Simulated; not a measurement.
Reactions of ClH4NSSi, SMILES `N[SiH](S)Cl`.

Isolated molecules relaxed with PBE0-D4/def2-TZVP; ΔE leaves out vibrations. CBS: MP2 limit from def2 TZ/QZ plus the TZ coupled-cluster correction, frozen cores. This one scheme is used for every species. Double bonds are as drawn, so ΔE can hold a change between cis and trans. For Ga outer-core shells are correlated without core-valence functions, which leaves a few kJ/mol of doubt a bond. Scalar relativity is left out up to krypton. Each species was taken in one conformer, which may not be the lowest. Close contacts that the SMILES don't draw, and that count in the energies: Ga···S 2.70 Å in `N[SiH](S)[GaH2]`.

Q: Order these by ΔE at CCSD(T)/CBS, lowest first. (Estimate.)
A. `N[SiH](S)Cl` + `C=N` → `C=N[SiH](N)Cl` + H₂S
B. `N[SiH](S)Cl` + `N[SiH](N)F` → `N[Si@H](F)N[Si@@H](N)Cl` + H₂S
C. `N[SiH](S)Cl` + `[Cl][Al]1[CH2][O]1` → `S[SiH](Cl)Cl` + `[NH2][Al]1[CH2][O]1`
D. `N[SiH](S)Cl` + `F/C=[C](/F)[GaH2]` → `N[SiH](S)[GaH2]` + `F/C=C(\F)Cl`
E. `N[SiH](S)Cl` → `N[Si]Cl` + H₂S
F. `N[SiH](S)Cl` + `CCl` → `N[SiH](S)CCl` + HCl
G. `N[SiH](S)Cl` + CH₃OH → `CO[SiH](S)Cl` + NH₃
H. `N[SiH](S)Cl` + H₂O → `N[SiH](O)S` + HCl

A: G (-0.42 eV), B (-0.11 eV), H (+0.03 eV), A (+0.15 eV), C (+0.42 eV), F (+1.10 eV), D (+1.75 eV), E (+1.98 eV).

Largest T1 diagnostic: 0.014, for `[Cl][Al]1[CH2][O]1`.

Wall times of runs on species here: PBE0-D4/def2-TZVP vibrational analysis (19 runs), 0.8 s to 2.4 min each. They ran on 2 to 4 threads of various AMD EPYC and Arm Neoverse processors (where recorded), plus one NVIDIA H100 GPU for 2 of the runs. Some shared hosts and GPUs; development build.
